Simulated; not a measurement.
Reactions of C$_{2}$H$_{7}$BO$_{2}$ (`CCB(O)O`).

Gas-phase electronic energies from the program, PBE0-D4/def2-TZVP geometries. CCSD(T)/CBS adds triple-zeta CCSD(T) − MP2 to the extrapolated MP2 energy (def2 sets, frozen cores). This one scheme is used for every species. DFT in def2-TZVPP. B3LYP here is the variant with VWN-RPA as its local correlation; programs differ in this. Triplets are unrestricted, without spin–orbit coupling. def2 core potentials past Kr. For Ge, Sb, Te outer-core shells are correlated without core-valence functions, which leaves a few kJ/mol of doubt a bond. Scalar relativity is left out up to krypton. One conformer a species, not always the lowest.

| reaction | HF/CBS(def2) (kcal/mol) | B3LYP-D4 (kcal/mol) | CCSD(T)/CBS(def2) (kcal/mol) |
| --- | --- | --- | --- |
| `CCB(O)O` + `[OH][GeH3]` → `OB(O)[O][GeH3]` + `CC` | -37.1 | -32.8 | -31.8 |
| `CCB(O)O` + `CC[TeH]` → `CC[Te]B(O)O` + `CC` | -6.6 | -9.4 | -9.9 |
| `CCB(O)O` → `[CH2]` (triplet) + `CB(O)O` | 69.4 | 102.5 | 104.7 |
| `CCB(O)O` → `BCOCO` | 106.3 | 107.5 | 110.5 |
| `CCB(O)O` + `O[SiH3]` → `CCB(O)O[SiH3]` + H₂O | -0.5 | -1.1 | -1.5 |
| `CCB(O)O` + `[NH2][SbH2]` → `CC[NH][SbH2]` + `OBO` | 14.8 | 14.5 | 15.0 |
| `CCB(O)O` + `C[CH](C)[GeH]` → `CC(C)B(O)O` + `C[CH2][GeH]` | -0.1 | 0.7 | 0.9 |
| `CCB(O)O` → `CB(O)CO` | 45.5 | 43.4 | 44.7 |
| `CCB(O)O` + `CCO` → `CCOB(O)O` + `CC` | -35.1 | -31.3 | -30.2 |
| `CCB(O)O` + `FC(F)(F)S` → `OB(O)SC(F)(F)F` + `CC` | -13.2 | -14.8 | -13.7 |

Largest T1 diagnostic: 0.013, for `[NH2][SbH2]`.

Wall-clock times of runs on species here (3 to 15 atoms): PBE0-D4/def2-TZVPP single point (23 runs), 0.2 to 22 s each on 2 to 4 threads, plus one NVIDIA H100 GPU for 5 of the runs; PBE0-D4/def2-TZVP vibrational analysis (14 runs), 0.8 s to 4.5 min each on 2 to 4 threads. They ran on various AMD EPYC, Arm Neoverse and Intel Xeon processors (where recorded). Some hosts and some GPUs were shared with other jobs. The program was a development build.
